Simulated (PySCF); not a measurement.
Species: C4H4FO2S (charge -1).
Numbering: `[CH:1]#[C:2][C@@:3]([CH3:4])([F:5])[S@:6](=[O:7])[O-:8]` (hydrogens: H9 on C1; H10, H11, H12 on C4)

Computed geometry: GFN2-xTB, gas phase.

**Question.** Give the optimised bond lengths and angles.

**Answer.** 
```json
{"bond": "C1≡C2", "length (pm)": "120.2"}
{"bond": "C2–C3", "length (pm)": "142.2"}
{"bond": "C3–C4", "length (pm)": "150.8"}
{"bond": "C3–F5", "length (pm)": "141.1"}
{"bond": "C3–S6", "length (pm)": "203.3"}
{"bond": "S6=O7, S6–O8", "length (pm)": "148.2"}
{"bond": "C1–H9", "length (pm)": "104.9"}
{"bond": "C4–H10, C4–H11, C4–H12", "length (pm)": "109.1"}
```

Bonds in one row agree within 1 pm and their mean is given. A selection of angles:
```json
{"angle": "C1–C2–C3", "degrees": "177.0"}
{"angle": "C2–C3–C4", "degrees": "115.3"}
{"angle": "C2–C3–F5", "degrees": "110.0"}
{"angle": "C2–C3–S6", "degrees": "108.9"}
{"angle": "C4–C3–F5", "degrees": "110.1"}
{"angle": "C4–C3–S6", "degrees": "105.6"}
{"angle": "F5–C3–S6", "degrees": "106.5"}
{"angle": "C3–S6–O7", "degrees": "100.4"}
{"angle": "O7–S6–O8", "degrees": "112.4"}
```

Dihedral angles: C2–C3–S6–O7 168° (antiperiplanar).

S6 (sulfur bonded to C and 2 O) is pyramidal (angles 112.4°, 100.4° and 99.9°, sum 312.6°, 0.66 Å off the plane of its three neighbours). Of the pairs four or more bonds apart, O7···H12 is among the closest relative to their van der Waals radii: 2.35 Å, 86 % of the sum of Bondi's values. The C–C distances run from 1.202 Å (C1≡C2, drawn triple) to 1.508 Å (C3–C4, drawn single), a spread of 0.306 Å.

Point group: C1 (no symmetry element, even within 0.4 Å). Stationary, but not proved a minimum.

One conformer stands for the species.

The TDDFT CAM-B3LYP/def2-SVPD run behind this (12 atoms in its input) took 45 s (wall time) on one thread of Arm Neoverse V2, with a peak memory of 0.94 GiB. The host was shared with other jobs, which can slow a run.
